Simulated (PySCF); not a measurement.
PySCF was given this input:
```python
from pyscf import gto, scf, solvent

mol = gto.Mole()
mol.atom = '''
    C     0.000000    0.000000    0.000000
'''
mol.basis = '6-31g*'
mol.charge = -1
mol.spin = 3
mol.verbose = 4
mol.build()

mf = scf.UHF(mol)
mf = mf.ddCOSMO()
mf.with_solvent.eps = 2.3741
mf.kernel()
```

Q: What HOMO energy does HF/6-31G*, ddCOSMO(toluene) run with PySCF give?

A: -4.42 eV

Q: Estimate the <S^2> that HF/6-31G*, ddCOSMO(toluene) returns for this input.

A: 3.752

Q: Estimate the total energy that HF/6-31G*, ddCOSMO(toluene) returns for this input.

A: -37.7322 Eh

Q: Give the number of basis functions at the level HF/6-31G*, ddCOSMO(toluene).

A: 14

These values belong to the state on which the SCF converged, which isn't shown to be the lowest.
